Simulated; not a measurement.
CH3GaOS (`[OH][GaH][CH]=S`), relaxed with RKS PBE0-D4/def2-TZVP from a GFN2-xTB geometry. The force threshold is 0.005 eV/Å; the program also tests the step.

Charge 0, multiplicity 1.

Start:

```xyz
7

O    -1.112    1.526   -0.295
Ga   -0.555   -0.080   -0.361
C     1.179   -0.526    0.598
S     1.634   -2.068    0.467
H    -1.701    2.250   -0.480
H    -1.248   -1.265   -1.100
H     1.802    0.163    1.170
```

| step | energy (eV) | largest force (eV/Å) | largest move (Å) |
| --- | --- | --- | --- |
| 1 | -66333.1682 | 1.477 | 0.000 |
| 2 | -66333.2488 | 0.980 | 0.078 |
| 3 | -66333.3482 | 0.926 | 0.178 |
| 4 | -66333.4475 | 0.754 | 0.140 |
| 5 (rejected) | -66333.3278 | 2.849 | 0.198 |
| 6 | -66333.4935 | 0.490 | 0.092 |
| 7 | -66333.5170 | 0.214 | 0.100 |
| 8 | -66333.5294 | 0.089 | 0.079 |
| 9 (rejected) | -66333.5289 | 0.150 | 0.026 |
| 10 | -66333.5302 | 0.016 | 0.013 |
| 11 | -66333.5304 | 0.006 | 0.013 |
| 12 | -66333.5304 | 0.001 | 0.005 |

End:

```xyz
7

O    -0.939    1.650   -0.160
Ga   -0.516   -0.079   -0.337
C     1.161   -0.559    0.582
S     1.736   -2.064    0.519
H    -1.749    1.916   -0.599
H    -1.413   -1.059   -1.149
H     1.719    0.195    1.143
```

It took 59 s on 2 threads of an Intel Xeon Platinum 8488C on a shared host, with 0.42 GiB of host memory at the peak.
